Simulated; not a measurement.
Reactions of C2H7FSi2 (`F[SiH2]C1C[SiH2]1`).

Program: an electronic-structure code. Geometries: PBE0-D4/def2-TZVP. ΔE: electronic, gas phase. CCSD(T)/CBS adds triple-zeta CCSD(T) − MP2 to the extrapolated MP2 energy (def2 sets, frozen cores). This one scheme is used for every species. DFT in def2-TZVPP. def2 core potentials past Kr. For In outer-core shells are correlated without core-valence functions, which leaves a few kJ/mol of doubt a bond. One conformer a species, not always the lowest.

```json
{"reaction": "`F[SiH2]C1C[SiH2]1` → `FC1C[SiH2][SiH2]1`", "CCSD(T)/CBS(def2) (kJ/mol)": "?"}
{"reaction": "`F[SiH2]C1C[SiH2]1` + `N=CF` → `F/C=N/[SiH2]F` + `C1C[SiH2]1`", "CCSD(T)/CBS(def2) (kJ/mol)": "-41"}
{"reaction": "`F[SiH2]C1C[SiH2]1` + `C#COC` → `C#CO[SiH2]F` + `CC1C[SiH2]1`", "CCSD(T)/CBS(def2) (kJ/mol)": "-123"}
{"reaction": "`F[SiH2]C1C[SiH2]1` → `CC1(F)[SiH2][SiH2]1`", "CCSD(T)/CBS(def2) (kJ/mol)": "265"}
{"reaction": "`F[SiH2]C1C[SiH2]1` + acetic acid → `CC(=O)O[SiH2]F` + `C1C[SiH2]1`", "CCSD(T)/CBS(def2) (kJ/mol)": "?"}
{"reaction": "`F[SiH2]C1C[SiH2]1` → `C=C[SiH2][SiH2]F`", "CCSD(T)/CBS(def2) (kJ/mol)": "0"}
{"reaction": "`F[SiH2]C1C[SiH2]1` + `[InH3]` → `F[SiH2][InH2]` + `C1C[SiH2]1`", "CCSD(T)/CBS(def2) (kJ/mol)": "7"}
```

(1) Fill in the missing values. (An estimate is asked.)

Largest T1 diagnostic: 0.015, for `CC(=O)O`.

## Answers

(1) Computed: `F[SiH2]C1C[SiH2]1` → `FC1C[SiH2][SiH2]1`: +183.2 kJ/mol; `F[SiH2]C1C[SiH2]1` + acetic acid → `CC(=O)O[SiH2]F` + `C1C[SiH2]1`: -73.5 kJ/mol.

Wall-clock times of runs on species here (4 to 12 atoms): PBE0-D4/def2-TZVPP single point (14 runs), 0.75 to 11 s each; PBE0-D4/def2-TZVP relaxation (14 runs), 6.5 s to 2.6 min each; CCSD(T)/def2-TZVPP single point (14 runs), 3.8 s to 9.5 min each; PBE0-D4/def2-TZVP vibrational analysis (11 runs), 18 s to 4.9 min each. They ran on 2 to 4 threads of various Arm Neoverse and Intel Xeon processors (where recorded). Some hosts were shared, and the program was a development build.
